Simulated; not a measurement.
The numbers below are computed, except where a source is named.
Fe IV, 23 electrons, occupied as [Ne] 3s1 3p6 3d5 4d1 (not the ground configuration). Code: a radial shooting solver on a logarithmic mesh with Libxc functionals. Model: scalar-relativistic Kohn-Sham, LDA (Slater exchange, Perdew-Wang correlation), spin-polarised, spherical densities, finite nucleus; open shells are filled with parallel spins first; Fermi nuclear charge, rms radius 3.7377 fm.

Unscreened Slater integrals over Kohn-Sham orbitals (hartree). They are taken over the spin-up orbitals.

\begin{tabular}{lr}
integral & value \\ \hline
F0(4d,4d) & 0.28686 \\
F2(4d,4d) & 0.15042 \\
F4(4d,4d) & 0.10119 \\
F0(4d,3d) & 0.38062 \\
F2(4d,3d) & 0.075578 \\
F4(4d,3d) & 0.034115 \\
G0(4d,3d) & 0.029604 \\
G2(4d,3d) & 0.031305 \\
G4(4d,3d) & 0.023044 \\
F0(4d,3p) & 0.38355 \\
F2(4d,3p) & 0.068134 \\
G1(4d,3p) & 0.027102 \\
G3(4d,3p) & 0.021749 \\
F0(4d,3s) & 0.38509 \\
G2(4d,3s) & 0.024774 \\
F0(3d,3d) & 1.0061 \\
F2(3d,3d) & 0.47961 \\
F4(3d,3d) & 0.30128 \\
F0(3d,3p) & 1.0438 \\
F2(3d,3p) & 0.50301 \\
G1(3d,3p) & 0.61828 \\
G3(3d,3p) & 0.37990 \\
F0(3d,3s) & 1.0627 \\
G2(3d,3s) & 0.47412 \\
F0(3p,3p) & 1.0927 \\
F2(3p,3p) & 0.54887 \\
F0(3p,3s) & 1.1124 \\
G1(3p,3s) & 0.73811 \\
F0(3s,3s) & 1.1339 \\
\end{tabular}

Derived for the open shells (J is the average intra-shell exchange parameter used in DFT+U). 3d: Racah B = F2/49 - 5 F4/441 = 0.006372 hartree, C = 35 F4/441 = 0.02391 hartree, C/B = 3.75, F4/F2 = 0.628, J = (F2 + F4)/14 = 0.05578 hartree. 4d: Racah B = F2/49 - 5 F4/441 = 0.001922 hartree, C = 35 F4/441 = 0.008031 hartree, C/B = 4.18, F4/F2 = 0.673, J = (F2 + F4)/14 = 0.01797 hartree.

Cost: the run behind this took 0.12 s on one thread (processor not recorded).
